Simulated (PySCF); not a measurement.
**What settings do to a single point of [Dy(H2O)7]3+**

The sound run of [Dy(H2O)7]3+ (singlet in the valence; each metal's 4f electrons, 9 of them, lie in its core potential, out of spins and levels) uses PySCF 2.14.0, RKS BP86, Dy lcecp-1-SVP with ECP55, O def2-SVP, H def2-SVP; non-relativistic Hamiltonian with scalar-relativistic core potentials where named; density fitting; no spin-orbit coupling, grid (50, 194), threshold 1e-8 Eh and 55 cycles, at the relaxed geometry:

```xyz
22

Dy    0.0000    0.0000    0.0000
O    -0.0027    0.0000    2.3834
H     0.7697    0.0000    2.9987
H    -0.7768    0.0000    2.9965
O    -0.0027    0.0000   -2.3834
H     0.7697    0.0000   -2.9987
H    -0.7768    0.0000   -2.9965
O     2.4482    0.0000    0.0000
H     3.0615    0.0000    0.7698
H     3.0615    0.0000   -0.7698
O     0.7511    2.3131    0.0000
H     0.9187    2.8965    0.7746
H     0.9187    2.8965   -0.7746
O    -1.9747    1.4368    0.0000
H    -2.4449    1.8267    0.7718
H    -2.4449    1.8267   -0.7718
O    -1.9747   -1.4368    0.0000
H    -2.4449   -1.8267    0.7718
H    -2.4449   -1.8267   -0.7718
O     0.7511   -2.3131    0.0000
H     0.9187   -2.8965    0.7746
H     0.9187   -2.8965   -0.7746
```

There Dy1 has a Mulliken charge of 0.94 e and the dipole about the centre of mass is 0.02 D. Each run below changes one thing and starts from free metal ions and neutral atoms unless it says otherwise; with 55 cycles, smearing, a level shift and second-order steps follow where DIIS fails, and their cycles count. Energy shifts count from the sound run. On f atoms grids over 110 angular points are at least (60, 302).

```json
{"change": "start from a density of up to 30 smeared cycles (not counted)", "outcome": "converged", "cycles": "7", "energy shift (eV)": "0.0000", "largest force component (eV/Å)": "0.00", "charge on Dy1 (e)": "0.94", "dipole about the centre of mass (D)": "0.03"}
{"change": "O14 put 0.5 Å from Dy1, limit 68 cycles", "outcome": "converged", "cycles": "15", "energy shift (eV)": "715.32", "largest force component (eV/Å)": "2979.78", "charge on Dy1 (e)": "1.65", "dipole about the centre of mass (D)": "0.98"}
{"change": "grid (15, 26)", "outcome": "converged", "cycles": "10", "energy shift (eV)": "0.56", "largest force component (eV/Å)": "11.90", "charge on Dy1 (e)": "1.00", "dipole about the centre of mass (D)": "0.08"}
{"change": "all coordinates × 1.05", "outcome": "converged", "cycles": "11", "energy shift (eV)": "1.03", "largest force component (eV/Å)": "1.71", "charge on Dy1 (e)": "1.05", "dipole about the centre of mass (D)": "0.02"}
```

Q: How does the run with this change end: threshold 1e-06?

A: outcome converged, cycles 9, energy shift (eV) 0.0000, largest force component (eV/Å) 0.00, charge on Dy1 (e) 0.94, dipole about the centre of mass (D) 0.03.

Unsound on purpose, so not properties of the compound: O14 put 0.5 Å from Dy1, limit 68 cycles; grid (15, 26).

Forces carry noise of the integration grid, about 0.01 to 0.03 eV/Å.

No frequency check is given that shows the relaxed geometry to be a minimum. An lcecp potential fixes the number of 4f electrons, so in runs with it no electron can move into or out of that shell.

Cost: 7 timed runs behind this (inputs of 22 atoms) needed 22 s to 5.6 min of wall time each (median 42 s), on 4 threads of Intel Xeon at 2.5 GHz (Skylake/Cascade Lake). The hosts were shared, so the times are rough.
